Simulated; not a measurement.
Correlation energies of CH5BClFOSi, SMILES `FCB(Cl)O[SiH3]` by basis set

| atom | x (Å) | y (Å) | z (Å) |
| --- | --- | --- | --- |
| F1 | -1.384 | -1.556 | 1.632 |
| C2 | -1.076 | -0.215 | 1.755 |
| B3 | -0.225 | 0.329 | 0.550 |
| Cl4 | 0.223 | 2.051 | 0.611 |
| O5 | 0.150 | -0.437 | -0.473 |
| Si6 | 1.031 | -0.160 | -1.860 |
| H7 | -2.011 | 0.352 | 1.844 |
| H8 | -0.534 | -0.065 | 2.698 |
| H9 | 1.085 | -1.455 | -2.572 |
| H10 | 0.346 | 0.861 | -2.686 |
| H11 | 2.395 | 0.294 | -1.499 |

Total charge 0; spin multiplicity 1. All single points use the PBE0-D4/def2-TZVP geometry. It is one conformer, not always the lowest. Frozen core, restricted reference. CBS rows extrapolate triple and quadruple zeta; past MP2 they add the triple-zeta difference.

```csv
basis,HF (Eh),MP2 corr.
def2-TZVPP,-988.46287,-1.05519
def2-QZVPP,-988.49590,-1.14486
```

Task: Estimate the CCSD correlation energy and the (T) correction in each basis where they were run (hartree).

Result: 
```csv
basis,CCSD corr.,(T)
def2-TZVPP,-1.10570,-0.04051
CBS(def2),-1.26178,as TZ
```

Wall-clock times of runs on this molecule (11 atoms): PBE0-D4/def2-TZVPP single point, 3.2 s; MP2/def2-QZVPP single point, 22 s; PBE0-D4/def2-TZVP relaxation, 33 s. They ran on 4 threads of Arm Neoverse V2. The hosts were shared, and the program was a development build.
